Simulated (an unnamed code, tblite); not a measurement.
Two members of one family (Series Ru(CO)4X2), computed with the unnamed code in the gas phase; def2 core potentials for Ru, Sn, no spin–orbit coupling. The two geometries come from different levels. Binding counts from free atoms in the multiplicity of their measured ground term, without zero-point energy. Singlets are spin-restricted. Sets without diffuse functions give affinities that are too small. Names give formal oxidation states. A dash marks a value that wasn't run or was left out as unsound. The structures are stationary points that may keep the symmetry of their start. Remarks come from the PBE and PBE0 runs and from stability tests at other levels; not every state was tested. A HOMO above zero means that the electron is unbound at that level and held by the basis, or that self-interaction error raises the level; the energy of removing that electron tells which. HOMO above LUMO (over both spins in singlets and doublets, within one spin in higher multiplets; at PBE or PBE0), or a gap under 0.15 eV within one spin, warns that the state may not be the lowest or that an electron is smeared out.

First: trans-Ru(SiCl3)2(CO)4 (singlet, charge 0, r2SCAN-D4/def2-SVP geometry).

Cartesian coordinates in Å:
```
Ru 0.001 0.000 -0.001
Si 0.722 -1.784 1.526
Cl 2.590 -1.467 2.385
Cl -0.587 -2.100 3.112
Cl 0.859 -3.617 0.542
Si -0.723 1.785 -1.524
Cl 0.573 2.094 -3.123
Cl -2.600 1.472 -2.367
Cl -0.847 3.619 -0.542
C 1.191 -0.729 -1.359
O 1.886 -1.156 -2.156
C -1.187 0.730 1.357
O -1.883 1.157 2.153
C 1.425 1.174 0.618
O 2.258 1.863 0.981
C -1.422 -1.176 -0.619
O -2.255 -1.866 -0.982
```

```
             level  HOMO (eV)  LUMO (eV)  gap (eV)  vertical IE (eV)  vertical EA (eV)  binding per atom (eV)
   PBE-D4/def2-SVP      -6.50      -3.33      3.17                 –                 –                   5.13
  PBE-D4/def2-TZVP      -6.66      -3.48      3.19              8.63              1.29                   5.08
B3LYP-D4/def2-TZVP      -7.45      -2.75      4.70              8.95              1.17                   4.74
  PBE0-D4/def2-SVP      -7.59      -2.43      5.16                 –                 –                   4.86
 PBE0-D4/def2-TZVP      -7.66      -2.50      5.16              8.99              1.06                   4.83
```

Metal–donor distances: 2 × Si 2.46 Å, 4 × C 1.95 Å. The relaxed triplet lies at 2.72 eV (PBE-D4/def2-TZVP) to 3.28 eV (ωB97M-V/def2-TZVP) from the singlet. Remarks: HOMO above zero (-1 doublet), gap within one spin near zero at PBE or PBE0 (-1 doublet).

Second: trans-Ru(SnMe3)2(CO)4 (singlet, charge 0, PBE-D4/def2-SVP geometry).

```xyz
35

Ru    0.002   -0.007   -0.005
Sn    0.024   -1.602    2.221
C    -0.392   -0.425    4.014
C    -1.467   -3.193    2.080
C     1.989   -2.527    2.465
H    -0.376   -1.083    4.906
H    -1.387    0.055    3.937
H     0.376    0.364    4.135
H    -2.482   -2.761    1.980
H    -1.262   -3.831    1.198
H    -1.431   -3.818    2.994
H     2.233   -3.146    1.580
H     2.763   -1.744    2.579
H     1.991   -3.170    3.367
Sn   -0.022    1.601   -2.222
C    -2.029    2.403   -2.540
C     1.355    3.282   -2.001
C     0.543    0.475   -4.007
H    -2.038    3.051   -3.440
H    -2.344    3.003   -1.663
H    -2.751    1.577   -2.685
H     1.068    3.896   -1.126
H     2.390    2.915   -1.854
H     1.322    3.911   -2.911
H     1.563    0.059   -3.894
H    -0.166   -0.360   -4.170
H     0.523    1.142   -4.891
C     1.543    0.923    0.699
O     2.467    1.476    1.126
C    -1.539   -0.940   -0.709
O    -2.462   -1.494   -1.137
C    -1.168    1.246    0.889
O    -1.870    1.998    1.423
C     1.168   -1.261   -0.902
O     1.867   -2.015   -1.438
```

Q: Estimate the same table for the second.

A: 
```tsv
level	HOMO (eV)	LUMO (eV)	gap (eV)	vertical IE (eV)	vertical EA (eV)	binding per atom (eV)
PBE-D4/def2-SVP	-5.23	-2.49	2.74	–	–	4.48
PBE-D4/def2-TZVP	-5.37	-2.66	2.71	7.30	0.55	4.45
B3LYP-D4/def2-TZVP	-6.01	-1.93	4.08	7.48	0.46	4.28
PBE0-D4/def2-SVP	-6.11	-1.56	4.55	–	–	4.34
PBE0-D4/def2-TZVP	-6.19	-1.67	4.52	7.48	0.34	4.31
```

Metal–donor distances: 2 × Sn 2.74 Å, 4 × C 1.93 Å. The relaxed triplet lies at 2.51 eV (PBE-D4/def2-TZVP) to 3.30 eV (BHLYP-D4/def2-TZVP) from the singlet. Remarks: HOMO above zero (-1 doublet), gap within one spin near zero at PBE or PBE0 (-1 doublet).

Run times, on AMD EPYC 7R13 plus one NVIDIA H100 GPU: PBE-D4/def2-SVP single point in the unnamed code (2 runs, 17 to 35 atoms), 3.3 to 6 s each on one NVIDIA H100 GPU, with 2 threads; BHLYP-D4/def2-TZVP single point in the unnamed code (4 runs, 35 atoms), 6.5 to 18 s each on one NVIDIA H100 GPU, with 2 threads; B3LYP-D4/def2-TZVP single point in the unnamed code (8 runs, 17 to 35 atoms), 4.7 to 18 s each on one NVIDIA H100 GPU, with 2 threads; PBE0-D4/def2-TZVP single point in the unnamed code (8 runs, 17 to 35 atoms), 5.5 to 22 s each on one NVIDIA H100 GPU, with 2 threads; PBE-D4/def2-SVP relaxation in the unnamed code (35 atoms), 20 s on one NVIDIA H100 GPU, with 2 threads; r2SCAN-D4/def2-SVP relaxation in the unnamed code (17 atoms), 37 s on one NVIDIA H100 GPU, with 2 threads. The times give a sense of scale, and aren't a controlled comparison. The hosts and some GPUs were shared, so the times are rough. The unnamed code was a development build.
